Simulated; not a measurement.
Geometry optimisation, DFT LDA, scalar-relativistic, plane waves, PAW.

input.yaml

```yaml
crystal:
  lattice:
    - [7.67918, 0.0, 0.0]
    - [0.0, 7.67918, 0.0]
    - [0.0, 0.0, 20.219735]
  atoms:
    - { symbol: H, position: [0.40939201, 0.0, 0.04945663] }
    - { symbol: H, position: [0.09060797, 0.0, 0.04945663] }
    - { symbol: H, position: [0.90939198, 0.0, 0.04945663] }
    - { symbol: H, position: [0.59060795, 0.0, 0.04945663] }
    - { symbol: H, position: [0.40939201, 0.49999998, 0.04945663] }
    - { symbol: H, position: [0.09060797, 0.49999998, 0.04945663] }
    - { symbol: H, position: [0.90939198, 0.49999998, 0.04945663] }
    - { symbol: H, position: [0.59060795, 0.49999998, 0.04945663] }
    - { symbol: Si, position: [0.24999999, 0.0, 0.09226135] }
    - { symbol: Si, position: [0.74999997, 0.0, 0.09226135] }
    - { symbol: Si, position: [0.24999999, 0.49999998, 0.09226135] }
    - { symbol: Si, position: [0.74999997, 0.49999998, 0.09226135] }
    - { symbol: Si, position: [0.24999999, 0.24999999, 0.15939873] }
    - { symbol: Si, position: [0.74999997, 0.24999999, 0.15939873] }
    - { symbol: Si, position: [0.24999999, 0.74999997, 0.15939873] }
    - { symbol: Si, position: [0.74999997, 0.74999997, 0.15939873] }
    - { symbol: Si, position: [0.0, 0.24999999, 0.2265361] }
    - { symbol: Si, position: [0.49999998, 0.24999999, 0.2265361] }
    - { symbol: Si, position: [0.0, 0.74999997, 0.2265361] }
    - { symbol: Si, position: [0.49999998, 0.74999997, 0.2265361] }
    - { symbol: Si, position: [0.0, 0.0, 0.29367348] }
    - { symbol: Si, position: [0.49999998, 0.0, 0.29367348] }
    - { symbol: Si, position: [0.0, 0.49999998, 0.29367348] }
    - { symbol: Si, position: [0.49999998, 0.49999998, 0.29367348] }
    - { symbol: Si, position: [0.24999999, 0.09690689, 0.3558652] }
    - { symbol: Si, position: [0.74999997, 0.09690689, 0.3558652] }
    - { symbol: Si, position: [0.24999999, 0.40309309, 0.3558652] }
    - { symbol: Si, position: [0.74999997, 0.40309309, 0.3558652] }
    - { symbol: Cl, position: [0.74999997, -0.00124223, 0.45597707] }
    - { symbol: Cl, position: [0.24999999, 0.5012422, 0.45597707] }
    - { symbol: Cl, position: [0.74999997, 0.5012422, 0.45597707] }
    - { symbol: Cl, position: [0.0, 0.74999997, 0.44064551], spin: 1.0 }
    - { symbol: Cl, position: [0.08333333, 1.00041403, 0.44064551] }
magnetization:
  spin_polarized: true
basis:
  ecutwfc: 420.0
kpoints:
  mp_grid: { grid: [2, 2, 1] }
hamiltonian:
  xc: lda
  pseudopotentials: { kind: paw, paw: { folder: soft_1 } }
scf:
  occupations: { method: gaussian, width: 0.02 }
  lower_state_search: "off"
relax:
  f_tol: 0.03
  max_steps: 60
  adjacent_minimum: "off"
  constraints: [{ sites: [0, 1, 2, 3, 4, 5, 6, 7, 8, 9, 10, 11] }]
output:
  write_density: true
  write_potential: true
  elf: true
  volumetric_format: npy
```

Command:

```bash
$ dft run input.yaml --threads 4 --pin off --max-ram 10240MiB --backend cpu --events-out ev --progress --plain --runs-dir out
```

Where does it end, and by what steps?

The run converged. Limits of this set-up: coarse k mesh, thin slab, slab without dipole correction, no dispersion correction for a molecule that may bind weakly, PAW files made for another functional, a typed lattice constant that wasn't relaxed here. After 13 steps the energy has fallen by 4.773 eV; Cl33 moved furthest, 1.40 Å. Parted: Cl32–Cl33 (2.03 → 3.23 Å). Joined: Si23–Cl32 (3.54 → 2.18 Å).

```
step  energy less start (eV)  largest force component (eV/Å)  accepted
   0                  0.0000                           3.766       yes
   1                 -1.7985                           2.549       yes
   2                 -2.6844                           1.551       yes
   3                 -3.1042                           0.863       yes
   4                 -3.3813                           0.585       yes
   5                 -3.6392                           1.059       yes
   6                 -3.9923                           1.332       yes
   7                 -4.3115                           1.009       yes
   8                 -4.5534                           0.386       yes
   9                 -4.6941                           0.388       yes
  10                 -4.7054                           0.835       yes
  11                 -4.7497                           0.556       yes
  12                 -4.7702                           0.132       yes
  13                 -4.7730                           0.026       yes
```

```xyz
33
Lattice="7.6792 0.0000 0.0000 0.0000 7.6792 0.0000 0.0000 0.0000 20.2197" Properties=species:S:1:pos:R:3
H 3.144 0.000 1.000
H 0.696 0.000 1.000
H 6.983 0.000 1.000
H 4.535 0.000 1.000
H 3.144 3.840 1.000
H 0.696 3.840 1.000
H 6.983 3.840 1.000
H 4.535 3.840 1.000
Si 1.920 0.000 1.865
Si 5.759 0.000 1.865
Si 1.920 3.840 1.865
Si 5.759 3.840 1.865
Si 1.900 1.929 3.165
Si 5.777 1.928 3.166
Si 1.933 5.754 3.235
Si 5.747 5.755 3.235
Si -0.001 1.912 4.502
Si 3.838 1.896 4.433
Si 0.001 5.744 4.564
Si 3.840 5.721 4.631
Si 0.000 0.039 5.968
Si 3.842 0.044 5.858
Si 0.000 4.003 6.266
Si 3.841 3.719 5.883
Si 1.955 0.674 7.076
Si 5.727 0.670 7.083
Si 1.974 3.051 7.127
Si 5.707 3.046 7.125
Cl 5.633 0.057 9.038
Cl 2.147 3.556 9.109
Cl 5.535 3.548 9.108
Cl -0.001 5.588 7.763
Cl 2.031 7.748 9.032
```

Whether the end is a true minimum wasn't checked by a vibrational analysis.

Time of the run: 5.5 min on 4 threads of Arm Neoverse V1 (shared host), peak memory 2.6 GiB.
